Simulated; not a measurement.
In(PH3)Me3 (C₃H₁₂InP), relaxed as a singlet with RKS PBE-D4/def2-SVP, starting from the GFN2-xTB geometry. Force threshold 0.02 eV/Å.

In the def2 sets In takes a core potential; there is no spin–orbit coupling. Another isomer (singlet) lies 0.58 eV lower at PBE0-D4/def2-TZVP; other spin states weren't run for this one.

Start:

Cartesian coordinates in Å:
```
C -0.853 -2.088 0.787
C 2.250 -0.267 -0.617
C -1.254 0.596 -1.994
In 0.028 -0.529 -0.552
P -0.237 1.550 1.554
H 0.444 1.202 2.707
H -1.285 2.133 2.243
H 0.449 2.743 1.408
H -1.004 -3.030 0.260
H -1.819 -1.750 1.162
H -0.194 -2.274 1.635
H 2.710 -1.017 -1.260
H 2.675 -0.371 0.381
H 2.507 0.718 -1.006
H -0.872 1.611 -2.106
H -2.278 0.647 -1.626
H -1.267 0.127 -2.976
```

```tsv
step	energy (eV)	largest force component (eV/Å)	SCF passes
1	-17754.0581	1.545	18
2	-17754.2232	0.458	18
3	-17754.2407	0.090	18
4	-17754.2449	0.032	19
5	-17754.2461	0.026	19
6	-17754.2468	0.045	19
7	-17754.2473	0.090	19
8	-17754.2476	0.066	20
9	-17754.2480	0.012	19
10	-17754.2481	0.010	20
11	-17754.2481	0.009	19
```

Force components are those of the run's own axes.

End:

```xyz
17

C    -0.834   -2.064    0.761
C     2.241   -0.327   -0.644
C    -1.220    0.621   -1.907
In    0.049   -0.469   -0.475
P    -0.161    1.566    1.591
H     0.471    1.412    2.868
H    -1.443    1.951    2.108
H     0.307    2.902    1.357
H    -0.865   -3.008    0.178
H    -1.872   -1.816    1.059
H    -0.231   -2.249    1.672
H     2.597   -1.031   -1.424
H     2.738   -0.596    0.309
H     2.556    0.694   -0.939
H    -0.770    1.596   -2.185
H    -2.234    0.796   -1.496
H    -1.329    0.022   -2.835
```

By distances, no bond broke or formed. The bond that changes most is In4–P5, from 2.97 to 2.91 Å (atoms count from 1).

The force fell under the threshold at step 9, but the optimiser went on. No frequencies were taken in this run, so the end may be a saddle point.

It took 20 s on 4 threads of Arm Neoverse V1 on a shared host.
